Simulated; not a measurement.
Results of a calculation; reference values are marked as such.
Q: All-electron atom: Lv I in [Rn] 5f14 6d10 7s2 7p4 (a chosen configuration; the ground configuration is not known). Level of theory: Dirac Kohn-Sham, PBEsol, spin-unpolarised, spherical densities, finite nucleus; open shells are shared between the two j in proportion to 2j + 1; Fermi nuclear charge, rms radius 6.12 fm (estimated from 0.836 A^(1/3) + 0.57 fm) (a radial shooting solver on a logarithmic mesh with Libxc functionals). Some entries of the table are withheld. Estimate them.

orbital     occ.  eigenvalue (hartree)  <1/r> (bohr^-1)
1s1/2          2             -7751.012            204.3
2s1/2          2             -1603.609              (1)
2p1/2          2                   (2)            57.00
2p3/2          4                   (3)            30.00
3s1/2          2             -433.5290            19.22
3p1/2          2             -415.4605            19.46
3p3/2          4             -296.4398            12.29
3d3/2          4             -266.7060            12.18
3d5/2          6             -247.3617            11.21
4s1/2          2             -126.2885            8.115
4p1/2          2             -117.1000            8.097
4p3/2          4             -82.78003            5.669
4d3/2          4             -68.19733            5.503
4d5/2          6             -62.88912            5.153
4f5/2          6             -43.80315            4.946
4f7/2          8             -42.22280            4.816
5s1/2          2             -34.14806            3.754
5p1/2          2             -29.90809            3.670
5p3/2          4             -19.80773            2.730
5d3/2          4             -13.55975              (4)
5d5/2          6             -12.16968              (5)
6s1/2          2              -6.92371              (6)
6p1/2          2              -5.30224            1.598
5f5/2          6              -4.70990              (7)
5f7/2          8              -4.39633              (8)
6p3/2          4              -2.99490            1.197
6d3/2          4              -1.06994           0.9600
6d5/2          6              -0.86466           0.8918
7s1/2          2              -0.77203           0.6645
7p1/2    1.33333              -0.38665           0.5541
7p3/2    2.66667              -0.14998           0.3766

A: 
(1) 2s1/2 <1/r> (bohr^-1): 55.57
(2) 2p1/2 eigenvalue (hartree): -1569.661
(3) 2p3/2 eigenvalue (hartree): -1080.485
(4) 5d3/2 <1/r> (bohr^-1): 2.532
(5) 5d5/2 <1/r> (bohr^-1): 2.387
(6) 6s1/2 <1/r> (bohr^-1): 1.701
(7) 5f5/2 <1/r> (bohr^-1): 2.045
(8) 5f7/2 <1/r> (bohr^-1): 1.991

Cost: the run behind this took 0.21 s (wall time) on one thread (processor not recorded).
